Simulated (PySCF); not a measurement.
# Removing the step error of a finite difference

System: C3H10AlNO (SMILES C[N](C)[Al]([CH3])[OH]), singlet, at a GFN2-xTB geometry (such geometries of metal compounds can be far from the true shape). Level: HF/6-31G, polarisability run with PySCF. Sums are taken with unrounded values, so a last digit can differ.

Second differences of the energy in a field along z gave a polarisability along z of 58.936 bohr³ at step 0.02 and 61.153 bohr³ at step 0.05 (atomic units).

Extrapolate to zero step.

The leading error of a symmetric difference goes as h², so A(h) = A0 + c h². Then c = (61.153 - (58.936))/(0.05² - 0.02²) = 1060 (atomic units) and A0 = 58.936 - c × 0.02² = 58.514 bohr³. The analytic value from the same program and level is 58.615 bohr³: the smaller step missed it by 0.321, the extrapolation by -0.101.
